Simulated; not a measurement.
Species: Fm2+. Configuration: [Rn] 5f11 6d1 (not the ground configuration). Method: scalar-relativistic Kohn-Sham, BLYP, spin-polarised, spherical densities, finite nucleus; open shells are filled with parallel spins first (spin-orbit coupling, left out, can overturn this in heavy ions); Fermi nuclear charge, rms radius 5.89 fm (estimated from 0.836 A^(1/3) + 0.57 fm); computed with a radial shooting solver on a logarithmic mesh with Libxc functionals.

Radial electron density D(r) = 4 pi r^2 rho(r):

```
   r/bohr * D(r) (the largest magnitude, 202, reaches the edge; | marks zero)
  0.00174 |                *
 0.002377 |                      *
 0.003221 |                             *
   0.0044 |                                   *
 0.006011 |                                       *
 0.008213 |                                       *
  0.01113 |                                    *
  0.01521 |                                  *
  0.02077 |                                      *
  0.02815 |                                                 *
  0.03846 |                                                      *
  0.05255 |                                               *
  0.07178 |                                           *
  0.09729 |                                                    *
   0.1329 |                                              *
   0.1816 |                                  *
   0.2481 |                                       *
   0.3362 |                             *
   0.4593 |              *
   0.6275 |             *
   0.8572 |        *
    1.162 |    *
    1.587 |  *
    2.168 |*
    2.939 *
    4.015 *
    5.484 *
    7.493 *
```

D(r) has 4 maxima, at r = 0.00717, 0.0373, 0.106, 0.256 bohr, and minima at 0.0151, 0.0663, 0.185 bohr, inside which lie 1.82, 10.75, 30.30 electrons.

Time and hardware: the run behind this took 0.45 s of wall time on one thread (processor not recorded).
